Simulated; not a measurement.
Isolated molecules relaxed with PBE0-D4/def2-TZVP; ΔE leaves out vibrations. CCSD(T)/CBS is the MP2 limit (def2-TZVPP, def2-QZVPP) plus CCSD(T) − MP2 in def2-TZVPP, frozen cores. This one scheme is used for every species. DFT in def2-TZVPP. B3LYP here is the variant with VWN-RPA as its local correlation; programs differ in this. For Ga outer-core shells are correlated without core-valence functions, which leaves a few kJ/mol of doubt a bond. Scalar relativity is left out up to krypton. One conformer a species, not always the lowest.

Reaction (formal exchange of groups at the Si–N bond): `C=N[SiH](N)O` + `[GaH3]` → `C=N[SiH](O)[GaH2]` + NH₃

```json
{"level": "PBE-D4", "ΔE (eV)": "0.49"}
{"level": "PBE", "ΔE (eV)": "0.51"}
{"level": "PBE0", "ΔE (eV)": "0.60"}
{"level": "B3LYP", "ΔE (eV)": "0.67"}
{"level": "CCSD/def2-TZVPP", "ΔE (eV)": "0.71"}
{"level": "CCSD(T)/def2-TZVPP", "ΔE (eV)": "0.68"}
{"level": "MP2/def2-QZVPP", "ΔE (eV)": "0.73"}
{"level": "CCSD/CBS(def2)", "ΔE (eV)": "0.69"}
```

**Question.** What does CCSD(T)/CBS give? (Best estimate.)

**Answer.** The calculation gave: +0.66 eV. The listed levels differ from it by -0.17, -0.15, -0.06, 0.01, 0.05, 0.02, 0.07, 0.03 eV.

Largest T1 diagnostic among the species: 0.014.

From PBE to PBE0 (25 % exact exchange), in def2-TZVPP and without D4, ΔE moves by +0.09 eV. In def2-TZVPP, CCSD(T) changes the Hartree–Fock value by −0.21 eV (the triples alone add −0.03 eV) and MP2 changes it by −0.16 eV.

CCSD(T)/CBS has its own doubt, a few kJ/mol and more with outer-core shells, so smaller differences from it don't rank the levels.

Wall-clock times of runs on species here (4 to 11 atoms): PBE0-D4/def2-TZVPP single point (4 runs), 0.46 to 6.5 s each on 2 to 4 threads; PBE0-D4/def2-TZVP relaxation (4 runs), 2.3 to 74 s each on 2 to 4 threads, plus one NVIDIA H100 GPU for one of the runs. They ran on AMD EPYC 7R13 or Intel Xeon Platinum 8259CL (where recorded). Some hosts and some GPUs were shared, and the program was a development build.
